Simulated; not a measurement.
A geometry optimisation was started from the structure below. B4Si2, start arrangement: linear chain, atoms in the order B-Si-B-Si-B-B.

```xyz
6

B      0.0000     0.0000    -4.9099
Si     0.0000     0.0000    -2.9459
B      0.0000     0.0000    -0.9820
Si     0.0000     0.0000     0.9820
B      0.0000     0.0000     2.9459
B      0.0000     0.0000     4.9099
```
Charge 0, spin multiplicity 1.

### Question
Where does a relaxation with B3LYP (VWN5)-D3(BJ)/def2-TZVP, restricted as run take it?

### Answer
After 35 energy evaluations the energy has fallen by 118.5 kcal/mol and the atoms rearrange to a network that is planar, 7 bonds (3 B with 2 neighbours, 1 B with 3 neighbours, 1 Si with 2 neighbours, 1 Si with 3 neighbours). Against the start: Newly counted as bonds: B1–B3 (3.93 → 1.50 Å), Si4–B6 (3.93 → 1.89 Å). The end point (Cs): very flat minimum (lowest mode 20 cm⁻¹; its symmetry is not resolved).

Final geometry:
Bond lengths (Å): B1–Si2 1.847, B1–B3 1.497, Si2–B3 2.135, B3–Si4 1.889, Si4–B5 1.955, Si4–B6 1.890, B5–B6 1.513; angles (°): Si2–B1–B3 78.6, B1–Si2–B3 43.4, B1–B3–Si2 58.0, B1–B3–Si4 165.4, Si2–B3–Si4 136.7, B3–Si4–B5 155.7, B3–Si4–B6 158.0, B5–Si4–B6 46.3, Si4–B5–B6 64.6, Si4–B6–B5 69.1.

Another start of this set ends 100.6 kcal/mol lower at this level (planar, 9 bonds (2 B with 3 neighbours, 2 B with 4 neighbours, 2 Si with 2 neighbours); C2h). The run left the line of its start without a push: numerical noise or an electronic solution of lower symmetry bent it. The multiplicity was held at 1; other spin states were not compared, and one may lie lower. Bonds are judged by distance (1.2 times the sum of covalent radii, 1.32 for bridging hydrogen, 1.5 where pieces are held stiffly; atoms across a flat four-ring of two O, N, S or halogen bridges, and doubly bridged s-block atoms, are not joined).
